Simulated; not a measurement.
Compare A (`C[SiH2][CH2][SbH2]`) with its isomer B (`CC[SiH2][SbH2]`).

Calculated with an electronic-structure code (gas phase, PBE0-D4/def2-TZVP geometries, no zero-point term in ΔE). CCSD(T)/CBS is the MP2 limit (def2-TZVPP, def2-QZVPP) plus CCSD(T) − MP2 in def2-TZVPP, frozen cores. Functionals use def2-TZVPP. B3LYP here is the variant with VWN-RPA as its local correlation; programs differ in this. Elements past krypton have def2 core potentials. For Sb outer-core shells are correlated without core-valence functions, which leaves a few kJ/mol of doubt a bond. Each species was taken in one conformer, which may not be the lowest.

(1) Which is lower in electronic energy at CCSD(T)/CBS, and by how much? (Estimate.)

(2) Give E(B) − E(A) in kJ/mol with HF/def2-TZVPP, B3LYP-D4, CCSD/def2-TZVPP, CCSD(T)/def2-TZVPP, MP2/def2-TZVPP, B2PLYP, PBE-D4. (Estimate.)

Largest T1 diagnostic: 0.012.

## Answers

(1) The calculation gave: B, by 1.2 kJ/mol. So small a gap doesn't settle the order.

(2) The calculation gave: HF/def2-TZVPP -6.9, B3LYP-D4 -5.0, CCSD/def2-TZVPP -1.1, CCSD(T)/def2-TZVPP 0.0, MP2/def2-TZVPP 2.2, B2PLYP -3.2, PBE-D4 -10.9. The order is the other way round with MP2/def2-TZVPP.

In def2-TZVPP, CCSD(T) changes the Hartree–Fock value by +6.9 kJ/mol (the triples alone add +1.1 kJ/mol) and MP2 changes it by +9.1 kJ/mol.

Wall-clock times of runs on species here (13 atoms): PBE-D4/def2-TZVPP single point (2 runs), 2 to 2.2 s each; B3LYP-D4/def2-TZVPP single point (2 runs), 4 to 4.5 s each; PBE0-D4/def2-TZVP relaxation (2 runs), 33 to 96 s each; CCSD(T)/def2-TZVPP single point (2 runs), 2.5 to 2.8 min each. They ran on 4 threads of Intel Xeon Platinum 8488C or Intel Xeon Platinum 8581C. The hosts were shared, and the program was a development build.
